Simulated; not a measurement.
Question: The mean radii <r> (bohr) of the occupied orbitals of an atom or ion are listed with their occupations. Calculated with a radial shooting solver on a logarithmic mesh with Libxc functionals: scalar-relativistic Kohn-Sham, LDA (Slater exchange, Perdew-Wang correlation), spin-unpolarised, spherical densities, finite nucleus; Fermi nuclear charge, rms radius of each element as measured or else 0.836 A^(1/3) + 0.57 fm.

orbital  occ.      <r>
1s          2  0.01411
2s          2  0.05927
2p          6  0.05488
3s          2   0.1529
3p          6   0.1566
3d         10   0.1422
4s          2   0.3321
4p          6   0.3567
4d         10   0.3709
4f         14   0.3703
5s          2   0.6975
5p          6   0.7856
5d         10   0.9325
6s          2    1.551
6p          6    1.920
7s          1    4.279
6d          2    3.545
5f          1    1.856

Name the element and its charge.

Answer: Z = 90, thorium, charge 0: Th in [Rn] 5f1 6d2 7s1. The 1s radius gives Z: for a bare nucleus <r> = (2 gamma + 1)/(2Z) with gamma = sqrt(1 - (Z/c)^2), 0.01393 bohr for Z = 90, and screening makes it slightly larger (0.01411 here). The occupations add up to 90, and the charge is Z minus that.

Timing: the calculation behind this needed 0.16 s on one thread (processor not recorded).
